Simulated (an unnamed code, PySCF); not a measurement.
In(Cl)2(Me)(OH2) (CH₅Cl₂InO), SMILES O.[CH3][In]([Cl])[Cl] (of its parts, which are bonded in the computed structure), neutral, multiplicity 1. Atoms are numbered in the order given.

```xyz
10

In    -0.1303    -0.2811    -0.2358
Cl     0.7233     1.8979    -0.7797
Cl     0.3580    -0.7796     2.0633
C     -0.6899    -1.7577    -1.6982
H     -1.1901    -1.2552    -2.5367
H     -1.3659    -2.4844    -1.2283
H      0.2168    -2.2658    -2.0538
O     -1.9757     0.8993     0.6389
H     -1.6682     1.8087     0.4674
H     -1.8118     0.7523     1.5889
```

The structure is a stationary point at B3LYP-D3(BJ)/def2-SVP. The structure was generated by enumeration; whether it is a known compound was not checked. The def2 effective core potentials stand for the cores of In; spin–orbit coupling is left out.

Two levels are set side by side: PBE-D3(BJ)/def2-SVP (unnamed code) and B3LYP-D3(BJ)/def2-SVP (unnamed code). Each level has its own optimised geometry; the coordinates shown are those of the second. Frequencies come from the Hessian of PySCF at each geometry. Differences are taken from unrounded values.

```tsv
quantity	B3LYP-D3(BJ)	PBE-D3(BJ)	PBE-D3(BJ) minus B3LYP-D3(BJ)
mean bond length (Å)	1.618	1.626	0.008
bond In1–Cl2 (Å)	2.403	2.411	0.009
bond In1–Cl3 (Å)	2.403	2.411	0.009
bond In1–C4 (Å)	2.152	2.151	-0.001
bond In1–O8 (Å)	2.359	2.367	0.008
bond C4–H5 (Å)	1.098	1.105	0.007
bond C4–H6 (Å)	1.098	1.105	0.007
bond C4–H7 (Å)	1.098	1.106	0.007
bond O8–H9 (Å)	0.975	0.987	0.012
bond O8–H10 (Å)	0.975	0.987	0.012
highest harmonic wavenumber (cm⁻¹)	3766	3600	-166
mean harmonic wavenumber (cm⁻¹)	1148	1121	-27
zero-point energy (kcal/mol)	39.39	38.45	-0.94
```

GGA bonds tend to be longer and softer than those of functionals with exact exchange. Differences between two approximate levels are no errors against the true value.
